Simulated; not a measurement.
Reactions of C$_{2}$H$_{6}$BClOSi (`C=C(O)B([SiH3])Cl`).

Computed with an electronic-structure code on PBE0-D4/def2-TZVP structures; ΔE is electronic, products minus reactants. CBS: MP2 limit from def2 TZ/QZ plus the TZ coupled-cluster correction, frozen cores. This one scheme is used for every species, atoms too. DFT in def2-TZVPP. No spin–orbit coupling; open shells (•) take unrestricted orbitals. Spin–orbit coupling would lower the free atoms: a little for B, C, Cl, O, Si. One conformer a species, not always the lowest.

| reaction | ωB97M-V (kJ/mol) | PBE0-D4 (kJ/mol) | CCSD/CBS(def2) (kJ/mol) | PBE-D4 (kJ/mol) | CCSD(T)/CBS(def2) (kJ/mol) |
| --- | --- | --- | --- | --- | --- |
| `C=C(O)B([SiH3])Cl` + `CB(O)O` → `CB([SiH3])Cl` + `C=C(O)B(O)O` | -18 | -17 | -17 | -15 | -16 |
| `C=C(O)B([SiH3])Cl` → B• + 2 C• + Cl• + 6 H• + O• + Si• | 4475 | 4483 | 4374 | 4567 | 4449 |
| `C=C(O)B([SiH3])Cl` + `FCS` → `C=C(O)SCF` + `[SiH3]BCl` | 50 | 50 | 53 | 47 | 52 |
| `C=C(O)B([SiH3])Cl` + `COC` → `COB([SiH3])Cl` + `C=C(C)O` | -189 | -186 | -190 | -181 | -188 |
| `C=C(O)B([SiH3])Cl` + H₂ → `C=C(O)BCl` + SiH₄ | -44 | -36 | -45 | -30 | -39 |
| `C=C(O)B([SiH3])Cl` + `CB[SiH2]O` → `CBB([SiH3])Cl` + `C=C(O)[SiH2]O` | 1 | 4 | 1 | 5 | 3 |
| `C=C(O)B([SiH3])Cl` → `C=C[SiH2]B(O)Cl` | -170 | -162 | -174 | -157 | -172 |
| `C=C(O)B([SiH3])Cl` → `C=C(O)BCl` + `[SiH2]` | 209 | 232 | 210 | 227 | 217 |
| `C=C(O)B([SiH3])Cl` + `C1=CN1` → `[SiH3]C1=CN1` + `C=C(O)BCl` | -52 | -46 | -51 | -45 | -50 |
| `C=C(O)B([SiH3])Cl` + H₂S → `C=C(O)S` + `[SiH3]BCl` | 65 | 64 | 66 | 62 | 67 |

Largest T1 diagnostic: 0.014, for `[SiH2]`.

Wall times of runs on species here (2 to 12 atoms): PBE-D4/def2-TZVPP single point (22 runs), 0.1 to 4.9 s each; B97M-V/def2-TZVPP single point (17 runs), 0.15 to 13 s each; PBE0-D4/def2-TZVP relaxation (22 runs), 0.15 s to 4.2 min each; PBE0-D4/def2-TZVP vibrational analysis (17 runs), 0.15 s to 7.9 min each. They ran on 2 to 4 threads of various AMD EPYC, Arm Neoverse and Intel Xeon processors (where recorded). Some hosts were shared with other jobs. The program was a development build.
